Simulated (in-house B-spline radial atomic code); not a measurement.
Whole-atom quantities along the 34-electron series, configuration [Ar] 3d10 4s2 4p4. Breit and QED terms are first order and not part of the total energy; the density at the nucleus is averaged over the nuclear charge. Computed with an all-electron radial atomic-structure program (B-spline basis): Dirac-Hartree-Fock, average of the configuration, finite nuclei.

For ions that NIST doesn't list, the configuration is carried over from the isoelectronic series.

| ion | Z | E/Z² (Eh) | Σ<r²> (bohr²) | n(0)/Z³ (bohr⁻³) | Lamb diamagnetic shielding (ppm) | repulsion over attraction | Breit energy (eV) | vacuum polarisation (eV) | Dirac less non-relativistic energy (Eh) |
| --- | --- | --- | --- | --- | --- | --- | --- | --- | --- |
| Rg77+ | 111 | -3.2762 | 0.61148 | 19.404 | 16767.6 | 0.050702 | 1894.01 | -737.71 | -5998.7 |
| Cn78+ | 112 | -3.2939 | 0.59578 | 20.591 | 17112.8 | 0.049928 | 1961.85 | -788.62 | -6287.65 |
| Fl80+ | 114 | -3.3306 | 0.5658 | 23.255 | 17839.6 | 0.048388 | 2104.86 | -902.43 | -6906.25 |
| Mc81+ | 115 | ? | ? | ? | ? | ? | ? | ? | ? |
| Lv82+ | 116 | ? | ? | ? | ? | ? | ? | ? | ? |
| Ts83+ | 117 | -3.3892 | 0.52408 | 28.159 | 19033.9 | 0.046089 | 2339.75 | -1109.09 | -7947.24 |
| Og84+ | 118 | -3.4097 | 0.51098 | 30.068 | 19463.3 | 0.045325 | 2424.06 | -1189.26 | -8327.55 |

(1) Fill in the row of Mc81+.

(2) Fill in the row of Lv82+.

(3) With what power of Z does the column «Breit energy (eV)» change over this range?

## Answers

(1) E/Z² (Eh): -3.3497; Σ<r²> (bohr²): 0.55147; n(0)/Z³ (bohr⁻³): 24.803; Lamb diamagnetic shielding (ppm): 18223.7; repulsion over attraction: 0.047619; Breit energy (eV): 2180.36; vacuum polarisation (eV): -966.43; Dirac less non-relativistic energy (Eh): -7237.85.

(2) E/Z² (Eh): -3.3691; Σ<r²> (bohr²): 0.53758; n(0)/Z³ (bohr⁻³): 26.391; Lamb diamagnetic shielding (ppm): 18620.7; repulsion over attraction: 0.046854; Breit energy (eV): 2258.55; vacuum polarisation (eV): -1034.85; Dirac less non-relativistic energy (Eh): -7584.13.

(3) A fit of the logarithm of its size against log Z from Z = 111 to 118 has slope 4.03.

Run times: 14 timed runs behind this needed 0.04 to 0.67 s of wall time each (median 0.21 s), on one thread (processor not recorded).
